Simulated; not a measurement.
Values are calculated unless marked as measured or tabulated.
U11+, configuration [Hg] 6p1. Code: a radial shooting solver on a logarithmic mesh with Libxc functionals. Model: non-relativistic Kohn-Sham, PBE, spin-polarised, spherical densities, point nucleus; open shells are filled with parallel spins first (spin-orbit coupling, left out, can overturn this in heavy ions); relativity is left out, which matters for an element this heavy.

X-ray form factor f0, the Fourier transform of the density (f0(0) = 81):

| sin(theta)/lambda (1/angstrom) | f0 (electrons) |
|---|---|
| 0.05 | 80.525 |
| 0.1 | 79.147 |
| 0.15 | 76.995 |
| 0.2 | 74.255 |
| 0.25 | 71.131 |
| 0.3 | 67.811 |
| 0.4 | 61.157 |
| 0.5 | 55.021 |
| 0.6 | 49.630 |
| 0.8 | 41.009 |
| 1 | 34.622 |
| 1.25 | 28.437 |
| 1.5 | 23.409 |
| 2 | 16.648 |

Time and hardware: the calculation behind this took 0.27 s of wall time on one thread (processor not recorded).
